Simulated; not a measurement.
All-electron atom: Md91+ in [Ne] (the NIST ground configuration).

Calculated with a radial shooting solver on a logarithmic mesh with Libxc functionals: scalar-relativistic Kohn-Sham, exchange-only LDA, spin-polarised, spherical densities, point nucleus.

Energy parts (hartree):
| part | energy |
|---|---|
| total | -22585.8705 |
| kinetic | 30213.5862 |
| electron-nucleus | -53817.0419 |
| Hartree | 1210.2104 |
| exchange | -192.6252 |

Orbitals (lengths in bohr, moments of r in powers of bohr; r(max) is where P^2 peaks):
orbital	occ.	eigenvalue (hartree)	r(max)
1s	2	-5759.843	0.006743
2s	2	-1397.961	0.04118
2p	6	-1187.377	0.03622
3s	0	-573.0661	0.1127
3p	0	-512.4183	0.1158

The highest occupied level is 2p at -32310 eV. Summed over all electrons, <r^2> = 0.02211 bohr^2, which gives a Langevin (diamagnetic) susceptibility term of -0.0175 x 10^-6 cm^3/mol.

Cost: the run behind this took 0.09 s of wall time on one thread (processor not recorded).
